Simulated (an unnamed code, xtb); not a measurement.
Relative energy of two structures of C2H9AlGeS

Structure I: a singlet given by its coordinates. Structure II: a singlet given by its coordinates. Both are isolated molecules in the gas phase, relaxed with PBE0-D3(BJ)/def2-SVP.

I (Å):

```yaml
atoms:
  - { symbol: C, position_ang: [0.6914, 0.2697, 2.8478] }
  - { symbol: C, position_ang: [-0.1927, -1.7077, 0.2256] }
  - { symbol: Al, position_ang: [0.8662, -0.2171, 0.9618] }
  - { symbol: Ge, position_ang: [0.3101, -2.8258, -1.2835] }
  - { symbol: S, position_ang: [-1.3496, -0.3128, -0.2307] }
  - { symbol: H, position_ang: [0.7112, 1.3623, 2.9909] }
  - { symbol: H, position_ang: [-0.2430, -0.1124, 3.2893] }
  - { symbol: H, position_ang: [1.5257, -0.1460, 3.4388] }
  - { symbol: H, position_ang: [1.8883, 0.4585, -0.0560] }
  - { symbol: H, position_ang: [-0.7532, -2.2920, 0.9721] }
  - { symbol: H, position_ang: [-0.7876, 0.0188, -1.4171] }
  - { symbol: H, position_ang: [1.3403, -3.8727, -0.8202] }
  - { symbol: H, position_ang: [0.9404, -1.9175, -2.3590] }
  - { symbol: H, position_ang: [-0.9089, -3.5423, -1.9027] }
```

Close contacts (Å): C1–Al3 1.96, C2–Al3 1.97, C2–Ge4 1.94, C2–S5 1.87, Al3–S5 2.52, C1–H6 1.10, C1–H7 1.10, C1–H8 1.10, C2–H10 1.10, Al3–H9 1.59, Ge4–H12 1.54, Ge4–H13 1.54, Ge4–H14 1.54, S5–H11 1.35.

II (Å):

```yaml
atoms:
  - { symbol: C, position_ang: [0.2998, 0.8058, 0.5897] }
  - { symbol: C, position_ang: [1.7114, -0.2728, -2.2969] }
  - { symbol: Al, position_ang: [0.1743, -0.2310, -1.0699] }
  - { symbol: Ge, position_ang: [-1.7816, -1.5803, -1.7424] }
  - { symbol: S, position_ang: [0.8586, 1.2252, -3.0190] }
  - { symbol: H, position_ang: [0.3688, 0.1328, 1.4617] }
  - { symbol: H, position_ang: [-0.5903, 1.4364, 0.7466] }
  - { symbol: H, position_ang: [1.1881, 1.4584, 0.6145] }
  - { symbol: H, position_ang: [-3.1298, -0.8477, -1.5533] }
  - { symbol: H, position_ang: [-1.9058, -2.8988, -0.9409] }
  - { symbol: H, position_ang: [-1.7182, -1.9976, -3.2308] }
  - { symbol: H, position_ang: [1.7078, -1.0182, -3.1045] }
  - { symbol: H, position_ang: [2.7470, -0.0209, -2.0341] }
  - { symbol: H, position_ang: [1.3690, 2.1424, -2.1668] }
```

Close contacts (Å): C1–Al3 1.96, C2–Al3 1.97, C2–S5 1.87, Al3–Ge4 2.47, Al3–S5 2.53, C1–H6 1.10, C1–H7 1.10, C1–H8 1.10, C2–H12 1.10, C2–H13 1.10, Ge4–H9 1.55, Ge4–H10 1.55, Ge4–H11 1.55, S5–H14 1.35.

Runs give these differences E(II) − E(I): GFN2-xTB +5.6 kJ/mol; HF/STO-3G −57.0 kJ/mol (at GFN2-xTB geometries); r2SCAN-D4/def2-SVP −42.6 kJ/mol (at GFN2-xTB geometries).

Task: Estimate E(II) − E(I) at the level CCSD(T)/def2-SVP + ΔMP2/def2-TZVPP.

Result: Calculated at CCSD(T)/def2-SVP + ΔMP2/def2-TZVPP: E(II) − E(I) = −34.7 kJ/mol, so structure II lies lower.

Level by level:

| level | geometry | E(II) − E(I) (kJ/mol) | departure from the last row (kJ/mol) | job, with rough time for the two |
| --- | --- | --- | --- | --- |
| GFN2-xTB | GFN2-xTB | +5.6 | +40.3 | optimisation |
| HF/STO-3G | GFN2-xTB | −57.0 | −22.3 | single point, 0.76 s |
| r2SCAN-D4/def2-SVP | GFN2-xTB | −42.6 | −7.9 | single point, 4.3 s |
| PBE0-D3(BJ)/def2-SVP | PBE0-D3(BJ)/def2-SVP | −42.5 | −7.8 | optimisation, 2.2 min |
| HF/def2-SVP | PBE0-D3(BJ)/def2-SVP | −32.0 | +2.7 | part of the CCSD(T) run |
| MP2/def2-SVP | PBE0-D3(BJ)/def2-SVP | −26.7 | +8.0 | part of the CCSD(T) run |
| CCSD(T)/def2-SVP | PBE0-D3(BJ)/def2-SVP | −32.2 | +2.5 | single point |
| CCSD(T)/def2-SVP + ΔMP2/def2-TZVPP | PBE0-D3(BJ)/def2-SVP | −34.7 |  | single point, 44 s |

GFN2-xTB puts the two in the other order. The largest departure from CCSD(T)/def2-SVP + ΔMP2/def2-TZVPP is that of GFN2-xTB, 40.3 kJ/mol. A small imaginary or near-zero mode remains, so no thermal terms are given. The last row adds to CCSD(T) the change of the MP2 difference between the two basis sets, here −2.5 kJ/mol.

The correlated steps freeze 21 core orbitals; the filled d shell of Ge is correlated, in a basis made for valence electrons. Programs: unnamed code, xtb 6.7.1; the last row on 2 threads of Intel(R) Xeon(R) 6975P-C (Granite Rapids) on a shared host.
